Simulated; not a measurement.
Ionisation ladder of tantalum, from Ta22+ to Ta43+. Each ion is in the ground configuration listed by NIST, and IE = E(next ion) - E(this ion). Method: Dirac Kohn-Sham, PBE, spin-unpolarised, spherical densities, point nucleus; open shells are shared between the two j in proportion to 2j + 1; computed with a radial shooting solver on a logarithmic mesh with Libxc functionals.

species,configuration,"IE, Delta-SCF (eV)",<r> HOMO (bohr),"IE, NIST (eV)",kind,error (eV)
Ta22+,[Kr] 4d10 4f5,631.49,0.483,660,theory,-28.5
Ta23+,[Kr] 4d10 4f4,677.40,0.475,700,theory,-22.6
Ta24+,[Kr] 4d10 4f3,724.46,0.467,750,theory,-25.5
Ta25+,[Kr] 4d10 4f2,772.65,0.459,790,theory,-17.4
Ta26+,[Kr] 4d10 4f1,821.95,0.452,832,theory,-10.1
Ta27+,[Kr] 4d10,1071.1,0.462,1064,theory,+7.1
Ta28+,[Kr] 4d9,1120.2,0.458,1110,theory,+10.2
Ta29+,[Kr] 4d8,1169.8,0.454,1160,theory,+9.8
Ta30+,[Kr] 4d7,1220.0,0.450,1211,theory,+9.0
Ta31+,[Kr] 4d6,1270.9,0.447,1262,theory,+8.9
Ta32+,[Kr] 4d5,1322.3,0.443,1313,theory,+9.3
Ta33+,[Kr] 4d4,1374.3,0.439,1382,theory,-7.7
Ta34+,[Kr] 4d3,1426.9,0.436,1434,theory,-7.1
Ta35+,[Kr] 4d2,1480.0,0.432,1490,theory,-10.0
Ta36+,[Kr] 4d1,1533.7,0.429,1542,theory,-8.3
Ta37+,[Kr],1781.0,0.430,1748,theory,+33.0
Ta38+,[Ar] 3d10 4s2 4p5,1835.3,0.427,1799,theory,+36.3
Ta39+,[Ar] 3d10 4s2 4p4,1890.0,0.425,1857,theory,+33.0
Ta40+,[Ar] 3d10 4s2 4p3,1944.8,0.422,1910,theory,+34.8
Ta41+,[Ar] 3d10 4s2 4p2,1999.8,0.420,2053,theory,-53.2
Ta42+,[Ar] 3d10 4s2 4p1,2055.0,0.417,2113,theory,-58.0
Ta43+,[Ar] 3d10 4s2,2268.0,0.400,2254,theory,+14.0

Reference values: NIST Atomic Spectra Database (exp. = measured, semi-emp. = semi-empirical, theory = theoretical value adopted there). The ionisation energy per charge of the ion left behind rises most, in proportion, at Ta27+ ([Kr] 4d10), from 30.443 to 38.255 eV. Spin polarisation and multiplet splitting are left out, so open shells lie too high by an amount that depends on their filling. Sharing an open shell by 2j + 1 raises it above the true ground level by a part of the spin-orbit splitting, which enters the differences from NIST.

Beside tabulated values, note that spin-unpolarised runs miss the spin-polarisation part of the exchange energy of open shells.

Cost: 23 timed runs behind this took 0.08 to 0.13 s of wall time each (median 0.1 s), on one thread (processor not recorded).
